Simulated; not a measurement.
The numbers below are computed, except where a source is named.
These are the eigenvalues of the occupied orbitals of an atom or ion with whole-number occupations (hartree). Level of theory: non-relativistic Kohn-Sham, LB94 model potential, spin-polarised, spherical densities, point nucleus (a radial shooting solver on a logarithmic mesh with Libxc functionals).

1s: -4734.584
2s: -962.5232
2p: -939.6811
3s: -354.6436
3p: -343.6501
3d: -323.5752
4s: -178.7435
4p: -173.6688

Which element is it, and in what charge state? The configuration may be excited. Open shells, if any, are filled with parallel spins first.

Answer. Z = 102, nobelium, charge +66: No66+ in [Kr]. The list shows which subshells hold electrons but not how many an open one holds; the 1s level, -4734.6 hartree, gives Z - s = 97.3 by -(Z - s)^2/2, which with screening narrows Z to a few neighbours, and the depths of the outer levels then fix element, charge and occupations together.

Cost: the calculation behind this needed 0.13 s on one thread (processor not recorded).
